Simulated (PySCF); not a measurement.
NMR data simulated for an unnamed compound:

¹H NMR (600 MHz, computed): δ 4.86 (s, 1H), 2.67 (s, 3H), 2.55 (s, 12H), -0.04 (br s, 1H).

¹³C{¹H} NMR (computed): δ 38.6 (CH3), 29.2 (CH3).

PySCF 2.14.0 with density-fitted response routines calculation with GIAO PBE0/pcSseg-1 shieldings and geometry from GFN2-xTB; single conformer, one averaged value for each set of equivalent atoms, no solvent, non-relativistic.

δ = σ(ref) − σ, references computed at the same level: ¹H, ¹³C against TMS.

Q: Which of these does the molecule contain: a C≡C triple bond, a non-aromatic C=C double bond, an N-methyl group, a Si–H bond, an S-methyl group, an NH or NH2 group?

A: 
- A C≡C triple bond: no.
- A non-aromatic C=C double bond: no.
- An N-methyl group: yes (δC 29.2; δH 2.67 (s)).
- A Si–H bond: yes (δH 4.86 (s)).
- An S-methyl group: no.
- An NH or NH2 group: yes (δH -0.04 (br s)).

The data belong to `N([SiH](NC)N(C)C)(C)C`, C$_{5}$H$_{17}$N$_{3}$Si; they needn't prove each group on their own.

Carbon signals by region: 2 below 50 ppm.

The OH or NH signal is concentration- and solvent-dependent in practice; the value given is the gas-phase one. Shifts are as computed. Against solution values, carbons near 30 ppm lie about +3 ppm off and those near 130 ppm about +5 ppm. Of 1211 compounds with measured shifts, 218 miss one by over three times the rms of a fit or turn the order of signals round; such compounds aren't used in these exercises. No couplings were computed; multiplicities are counted from neighbouring protons, with m where these are inequivalent, close in shift, in a saturated or five-membered ring or joined by F or P, and br s for small geminal =CH2 splittings.

The PBE0/pcSseg-1 NMR shielding run behind this (26 atoms in its input) needed 60 s on one thread of Arm Neoverse V2, with a peak memory of 1.2 GiB. The host was shared with other jobs, which can slow a run.
